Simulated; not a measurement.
Values are calculated unless marked as measured or tabulated.
Li I, 3 electrons, occupied as [He] 2s1. Level of theory: non-relativistic Kohn-Sham, exchange-only PBE, spin-polarised, spherical densities, point nucleus; open shells are filled with parallel spins first (a radial shooting solver on a logarithmic mesh with Libxc functionals).

Local quantities along the radius. ELF = 1/(1 + alpha^2) is the electron localisation function; alpha = (tau - tau_W)/tau_unif compares the Pauli kinetic energy density with that of the uniform gas (summed over spins).

| r (bohr) | ELF | alpha |
|---|---|---|
| 0.01852 | 1.000 | 2.512e-07 |
| 0.02298 | 1.000 | 3.995e-07 |
| 0.0283 | 1.000 | 6.288e-07 |
| 0.03512 | 1.000 | 1.017e-06 |
| 0.04359 | 1.000 | 1.663e-06 |
| 0.05367 | 1.000 | 2.707e-06 |
| 0.06661 | 1.000 | 4.571e-06 |
| 0.08201 | 1.000 | 7.727e-06 |
| 0.1018 | 1.000 | 0.00001369 |
| 0.1253 | 1.000 | 0.00002449 |
| 0.1555 | 1.000 | 0.00004663 |
| 0.193 | 1.000 | 0.00009333 |
| 0.2376 | 1.000 | 0.0001928 |
| 0.2949 | 1.000 | 0.0004404 |
| 0.3631 | 1.000 | 0.001062 |
| 0.4507 | 1.000 | 0.002950 |
| 0.5549 | 1.000 | 0.008940 |
| 0.6887 | 0.999 | 0.03306 |
| 0.8547 | 0.979 | 0.1466 |
| 1.052 | 0.664 | 0.7116 |
| 1.306 | 0.085 | 3.285 |
| 1.608 | 0.033 | 5.397 |
| 1.996 | 0.284 | 1.587 |
| 2.457 | 0.952 | 0.2244 |
| 3.05 | 0.999 | 0.02486 |
| 3.785 | 1.000 | 0.002409 |
| 4.66 | 1.000 | 0.0002037 |
| 5.784 | 1.000 | 0.00001078 |
| 7.121 | 1.000 | 3.791e-07 |
| 8.838 | 1.000 | 5.924e-09 |
| 10.88 | 1.000 | 4.978e-11 |
| 13.5 | 1.000 | 5.167e-13 |

On this mesh the ELF has minima near r = 1.6 bohr, which separate the shells.

Time and hardware: the run behind this took 0.07 s of wall time on one thread (processor not recorded).
